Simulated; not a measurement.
Saddle point of C2H8BF, singlet (C₂H₇B ([CH3][BH][CH3]) + HF → C₂H₆BF ([CH3][B]([CH3])[F]) + H₂; bonds formed: B1–F6, H2–H5; bonds broken: B1–H2, H5–F6), PBE0-D4/def2-TZVP structure:

```json
{"atom": "B1", "x (Å)": "0.1947", "y (Å)": "0.1975", "z (Å)": "-0.0864"}
{"atom": "H2", "x (Å)": "1.3479", "y (Å)": "0.4767", "z (Å)": "-0.6893"}
{"atom": "C3", "x (Å)": "0.4300", "y (Å)": "-0.4967", "z (Å)": "1.2983"}
{"atom": "C4", "x (Å)": "-0.8953", "y (Å)": "-0.2471", "z (Å)": "-1.1201"}
{"atom": "H5", "x (Å)": "0.9618", "y (Å)": "1.4041", "z (Å)": "-0.3822"}
{"atom": "F6", "x (Å)": "0.0687", "y (Å)": "1.8677", "z (Å)": "0.1548"}
{"atom": "H7", "x (Å)": "1.1825", "y (Å)": "-0.0027", "z (Å)": "1.9163"}
{"atom": "H8", "x (Å)": "-0.5056", "y (Å)": "-0.5309", "z (Å)": "1.8658"}
{"atom": "H9", "x (Å)": "0.7481", "y (Å)": "-1.5344", "z (Å)": "1.1530"}
{"atom": "H10", "x (Å)": "-0.6935", "y (Å)": "-1.2650", "z (Å)": "-1.4700"}
{"atom": "H11", "x (Å)": "-1.8801", "y (Å)": "-0.2681", "z (Å)": "-0.6422"}
{"atom": "H12", "x (Å)": "-0.9593", "y (Å)": "0.3988", "z (Å)": "-1.9980"}
```

Energies are electronic, without zero-point energy. Barriers and step energies count from the start structure reached by relaxing down the imaginary mode; all methods use the PBE0-D4 structures, on which another method's saddle can fall below an end. Program: an electronic-structure code. Basis: def2-TZVPP, with def2-QZVPP for the basis limit. Cores are frozen in the correlated methods. B3LYP uses VWN-RPA correlation. Extrapolation: Hartree–Fock as exp(−7.88 √X), correlation as X^−2.97.

```tsv
method	barrier (eV)	step energy (eV)
SPW92	0.099	-1.201
PBE-D4	0.423	-1.235
BLYP-D4	0.603	-1.313
r2SCAN-D4	?	-1.331
B97M-V	0.658	-1.337
PBE0-D4	0.575	-1.229
B3LYP-D4	0.699	-1.301
r2SCAN0-D4	0.612	-1.302
BHLYP-D4	0.868	-1.309
CAM-B3LYP-D4	0.667	-1.318
wB97X-V	0.651	-1.300
wB97M-V	0.636	-1.311
B2PLYP	0.718	-1.301
PBE-QIDH	?	-1.255
RPA on PBE	?	-1.320
HF	1.341	-1.348
MP2	0.664	-1.296
CCSD	0.821	-1.281
CCSD(T)	0.717	-1.291
```

Task: Fill in the withheld barriers. (To be estimated.)

Result: Computed: PBE-QIDH 0.661; r2SCAN-D4 0.490; RPA on PBE 0.675 eV. Each is the energy of the saddle less that of the start structure, by the same method.

For comparison, the barrier by CCSD(T) at an estimated basis limit (MP2 extrapolated from triple and quadruple zeta, plus CCSD(T) − MP2 in triple zeta) is 0.752 eV.

T1 diagnostic: at most 0.012. The end structure is not quite a true minimum (one mode of 62i cm⁻¹).

Labels in which every atom is bracketed show which atoms are joined, not bond orders.

For scale, one of the runs: CCSD(T)/def2-TZVPP, 236 basis functions (an equivalent command: `dft run in.yaml --threads 4`). The run took 28 s on 4 CPU threads (shared host), with 5 GiB of host memory at its peak.
